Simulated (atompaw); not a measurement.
**What one change does to a pseudopotential (francium (Fr), PAW (atompaw))**

```json
{
 "Element": "Fr (Z = 87)",
 "Generator": "atompaw 4.2.0.5",
 "Type": "PAW",
 "Functional": "PBEsol",
 "Relativity": "scalar-relativistic",
 "Frozen core": "[Xe] 4f14 5d10 6s2",
 "Valence charge": "7",
 "Reference configuration": "6p6 6d1 7s0 7p0",
 "Partial waves": "7s (bound, empty): rc 3.00 bohr; 7s channel at 4.8 Ry: rc 3.00 bohr; 6p (bound): rc 2.95 bohr; 7p (bound, empty): rc 3.00 bohr; 6d (bound): rc 3.00 bohr; 6d channel at 1.15 Ry: rc 3.00 bohr",
 "Local potential": "bessel scheme, radius 2.25 bohr",
 "Core correction": "smooth core density matched at 2.05 bohr",
 "Augmentation charge": "sinc compensation charge, radius 2.40 bohr; PAW radius 3.00 bohr; waves and projectors: custom polynom2 7 10 vanderbiltortho"
}
```

Change: augmentation sinc compensation charge, radius 2.40 bohr; PAW radius 3.00 bohr; waves and projectors: custom rrkj vanderbiltortho.

Cutoffs: the cutoffs (Ry, on a coarse ladder) from which the occupation-weighted sum of valence levels, in a spherical-Bessel basis at the reference potential, stays within 10 and 1 mRy of its value at 400 Ry; they do not see the model core or the augmentation charge, which bear on the density cutoff.

Question: What does the change do?

Answer: The potential gets softer (18 Ry and 45 Ry → 8 Ry and 12 Ry); both files keep a bound ghost (s).

| quantity | base | changed |
| --- | --- | --- |
| cutoff, loose | 18 Ry | 8 Ry |
| cutoff, tight | 45 Ry | 12 Ry |
| loose cutoff by channel (10 mRy a level) | p 10 Ry, d 6 Ry | p 6 Ry, d 6 Ry |
| bound ghosts | s | s |
| s: phases at 3.00 bohr within 0.05 rad from the reference energy up to (Ry; the scan ends near 5) | 0.5 | 0.6 |
| p: phases at 3.00 bohr within 0.05 rad from the reference energy up to (Ry; the scan ends near 5) | 1.8 | 1.8 |
| d: phases at 3.00 bohr within 0.05 rad from the reference energy up to (Ry; the scan ends near 5) | 4.2 | 3.8 |
| lowest overlap eigenvalue by channel | s 0.27, p 0.86, d 0.92 | s 0.12, p 0.01, d 0.81 |

 A true bound ghost makes a file unfit for plane-wave use even where its test errors are small: the radial tests pick states by their node count and pass the ghost by. The cutoffs see the waves, projectors and local potential, not the compensation charge or the core.

Timing: of two timed runs behind this, the shorter took 46 s of wall time and the longer 52 s, on one thread (processor not recorded).
